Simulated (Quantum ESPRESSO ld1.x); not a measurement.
Values are calculated unless marked as measured or tabulated.
Species: Rn II. Configuration: [Hg] 6p5. Level of theory: Dirac Kohn-Sham, PBEsol, spin-unpolarised, spherical densities, point nucleus; open shells fill j = l - 1/2 first (ld1.x of Quantum ESPRESSO 7.5).

Normalised radial functions P(r) = r R(r) (large component), r in bohr:

r	5p3/2
0.0006848	0.0011
0.001116	0.0027
0.001803	0.0064
0.002937	0.0155
0.004785	0.0360
0.007732	0.0784
0.0126	0.1585
0.02052	0.2744
0.03316	0.3515
0.05402	0.1982
0.0873	-0.2697
0.1422	-0.4409
0.2317	0.3765
0.3744	0.5425
0.61	-0.8567
0.9858	-1.1355
1.606	-0.3238
2.616	-0.0208
4.228	-0.0002
6.887	0.0000
11.22	0.0000

5p3/2: eigenvalue -127.93 eV, 3 radial nodes at r = 0.0679, 0.193, 0.463 bohr, <r> = 0.896 bohr, 90 % of the charge inside 1.28 bohr.

The calculation behind this took 0.88 s (wall time) on one thread (processor not recorded).
